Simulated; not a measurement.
Neutral roentgenium, configuration [Rn] 5f14 6d10 7s1 (a chosen configuration; the ground configuration is not known). Method: scalar-relativistic Kohn-Sham, PBE, spin-polarised, spherical densities, finite nucleus; open shells are filled with parallel spins first (spin-orbit coupling, left out, can overturn this in heavy ions); Fermi nuclear charge, rms radius 6.05 fm (estimated from 0.836 A^(1/3) + 0.57 fm); computed with a radial shooting solver on a logarithmic mesh with Libxc functionals.

Radial electron density D(r) = 4 pi r^2 rho(r):

| r (bohr) | D(r) (e/bohr) | spin D(r) |
|---|---|---|
| 0.0007229 | 46.39 | 0.00171 |
| 0.0009876 | 63.67 | 0.00228 |
| 0.001349 | 85.15 | 0.00294 |
| 0.001843 | 110.1 | 0.00359 |
| 0.002518 | 136.4 | 0.00406 |
| 0.00344 | 159.5 | 0.00407 |
| 0.0047 | 173.2 | 0.00334 |
| 0.006421 | 172.2 | 0.00182 |
| 0.008772 | 158.3 | 0.000180 |
| 0.01198 | 146.2 | 0.0000433 |
| 0.01637 | 158.9 | 0.00290 |
| 0.02237 | 200.9 | 0.00683 |
| 0.03056 | 231.9 | 0.00535 |
| 0.04174 | 209.8 | -0.00207 |
| 0.05703 | 183.4 | 0.000194 |
| 0.07791 | 218.0 | 0.0107 |
| 0.1064 | 218.2 | 0.00139 |
| 0.1454 | 159.5 | 0.00972 |
| 0.1986 | 175.6 | 0.0134 |
| 0.2714 | 145.2 | 0.000500 |
| 0.3737 | 74.89 | 0.0466 |
| 0.5106 | 74.20 | -0.0222 |
| 0.6975 | 51.89 | 0.102 |
| 0.9529 | 28.14 | 0.0165 |
| 1.302 | 16.44 | -0.00649 |
| 1.779 | 8.244 | 0.423 |
| 2.43 | 3.387 | 0.524 |
| 3.319 | 1.011 | 0.247 |
| 4.535 | 0.1838 | 0.0528 |
| 6.195 | 0.01704 | 0.00486 |
| 8.464 | 0.0006164 | 0.000136 |

D(r) has 5 maxima, at r = 0.00538, 0.0315, 0.0914, 0.215, 0.498 bohr, and minima at 0.0125, 0.0561, 0.156, 0.411 bohr, inside which lie 1.78, 10.53, 30.22, 62.73 electrons.

Cost: the calculation behind this took 0.49 s (wall time) on one thread (processor not recorded).
